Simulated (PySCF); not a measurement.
## Distorted geometries of Nd(OCH3)3

Nd(OCH3)3 (singlet in the valence; each metal's 4f electrons, 3 of them, lie in its core potential, out of spins and levels). PySCF 2.14.0, RKS TPSS, Nd lcecp-1-SVP with ECP49, O def2-SVP, C def2-SVP, H def2-SVP; non-relativistic Hamiltonian with scalar-relativistic core potentials where named; density fitting; no spin-orbit coupling. Relaxed geometry:

```xyz
16

Nd    0.0000    0.0000    0.0181
O     2.1310    0.0055    0.0027
C     3.5275   -0.0008   -0.0124
H     3.9322    0.7042   -0.7706
H     3.9461    0.3033    0.9713
H     3.9343   -1.0089   -0.2458
O    -1.0702    1.8428    0.0027
C    -1.7630    3.0553   -0.0124
H    -2.5760    3.0533   -0.7706
H    -2.2357    3.2657    0.9713
H    -1.0935    3.9116   -0.2458
O    -1.0608   -1.8482    0.0027
C    -1.7645   -3.0545   -0.0124
H    -1.3563   -3.7575   -0.7706
H    -1.7103   -3.5691    0.9713
H    -2.8409   -2.9028   -0.2458
```

**Question.** Order these distorted geometries by energy above the relaxed one, lowest first.
A.
```xyz
16

Nd   -0.0284   -0.0382   -0.0103
O     2.0702    0.0016    0.0205
C     3.5444    0.1429    0.0575
H     3.9989    0.7625   -0.8173
H     3.9528    0.3345    0.9911
H     3.8905   -0.9076   -0.2048
O    -1.1799    1.7942    0.0603
C    -1.7937    3.0425   -0.0576
H    -2.6003    3.0332   -0.6840
H    -2.1517    3.1882    0.9247
H    -1.0839    3.8380   -0.2798
O    -1.0398   -1.7970    0.0036
C    -1.7533   -3.0448   -0.0333
H    -1.2683   -3.8212   -0.8041
H    -1.6292   -3.6721    0.9163
H    -2.9284   -2.8568   -0.2291
```
B.
```xyz
16

Nd   -0.1961    0.0416    0.0889
O     2.0354   -0.0418   -0.0452
C     3.5057    0.1105    0.0266
H     4.0451    0.4708   -0.7594
H     3.8137    0.3103    0.7767
H     4.0661   -0.9592   -0.2521
O    -0.9800    1.6440   -0.0896
C    -1.7653    3.1543   -0.1534
H    -2.7438    2.9660   -0.8220
H    -2.2512    3.3773    0.8673
H    -1.0830    3.9693   -0.3274
O    -0.9127   -1.9173   -0.0556
C    -1.9021   -2.9450    0.2918
H    -1.4861   -3.7513   -0.7197
H    -1.5132   -3.6512    1.1686
H    -2.6326   -2.7784   -0.1420
```
C.
```xyz
16

Nd   -0.2153   -0.1514   -0.1667
O     2.1890    0.4226    0.2132
C     3.4291   -0.1487   -0.0720
H     4.0334    0.7799   -0.6972
H     3.9791    0.4472    0.8534
H     4.0307   -1.2230   -0.4579
O    -1.0379    1.9249    0.3175
C    -1.8917    3.1833   -0.2358
H    -2.5768    3.0038   -0.8474
H    -2.2712    3.4321    0.6426
H    -1.0915    3.6203   -0.0694
O    -0.9793   -1.8111    0.0865
C    -1.6288   -2.9557   -0.2122
H    -1.2626   -3.8610   -0.5230
H    -1.8505   -3.7875    1.0980
H    -2.8557   -2.8759   -0.0759
```

**Answer.** A (1.22 eV), B (9.19 eV), C (10.35 eV).

**Question.** Which forces (eV/Å) act in the one that lies 9.19 eV up?

**Answer.** 
```
Nd    7.32  -8.60   0.87
O     1.91   0.97   0.19
C    -9.09 -10.13 -16.68
H     0.73   3.05  -2.91
H     6.88   5.29  18.24
H    -1.44   1.07   1.29
O    -6.61  13.09  -1.01
C    -2.67  -3.53   1.03
H     2.56   0.67   0.72
H     0.94  -0.73  -0.85
H     0.65   0.20  -0.93
O    -2.34  -1.12   1.75
C    19.16  -6.05   2.98
H    -1.34   0.84   2.55
H    -1.88   1.83  -1.21
H   -14.78   3.16  -6.04
```
Forces carry noise of the integration grid, about 0.01 to 0.03 eV/Å.

No frequency check is given that shows the relaxed geometry to be a minimum. An lcecp potential fixes the number of 4f electrons, so in runs with it no electron can move into or out of that shell.

Time and hardware: 4 timed runs behind this (inputs of 16 atoms) took 8.5 to 29 s of wall time each, on 4 threads of Intel Xeon 6975P-C (Granite Rapids). The hosts were shared with other jobs, which can slow a run.
